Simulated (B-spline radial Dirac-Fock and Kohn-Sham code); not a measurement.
Model: Dirac-Fock (average of configuration) total-energy differences with a finite nucleus, the Breit interaction including its frequency dependence, and self-energy and vacuum-polarisation corrections. Program: a radial B-spline solver. Free neutral atoms.

Q: Order these X-ray lines by photon energy, lowest first.
A. Sb Lα2
B. Sc Kα1
C. Md Mζ1
D. Eu Lγ5
E. Bk Mα2
F. Gd Lα1

A: C (3190.2 eV), A (3596.1 eV), E (3616.8 eV), B (4089.5 eV), F (6056.0 eV), D (7245.3 eV).

Values without a named source are computed, but for edge energies of neutral atoms, which are taken from tables.
